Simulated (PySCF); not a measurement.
# Worked example: oscillator strength and radiative lifetime

Ga2(mu-OMe)2(F)4 (C₂H₆F₄Ga₂O₂), SMILES [O](C)[Ga]([F])[F].[F][Ga]([O]C)[F] (of the two monomers; the molecule is their bridged dimer), neutral, multiplicity 1.

Geometry optimised at B3LYP-D3(BJ)/def2-SVP. The isomer is the one that the SMILES or the coordinates give; other isomers of the formula were not compared. The values are those of a single conformer.

TDA-LC-ωPBE/def2-SVP in PySCF puts the first singlet state with f over 0.02 at 8.79 eV (vertical), with the transition dipole (0.000, 0.000, 0.491) in atomic units.

Problem. Find the oscillator strength, the wavelength and the radiative lifetime that this transition would have in vacuum if emission retraced absorption.

Solution. 
|μ|² = 0.2411 au, so |μ| = 1.25 D. ΔE = 8.79/27.211 = 0.3230 hartree. f = (2/3) ΔE |μ|² = 0.052 (the program prints 0.052).
λ = 1239.84/8.79 = 141 nm; ν = 70896 cm⁻¹.
Einstein's coefficient A = 0.6670 ν² f s⁻¹ (ν in cm⁻¹) = 1.7e8 s⁻¹, so τ = 1/A = 5.7 ns. This state is S5; the lower singlets have f = 0.000, 0.012, 0.000, 0.000. The figure is the radiative limit of this one transition; relaxation, internal conversion, crossing to triplets and a medium change what is measured.
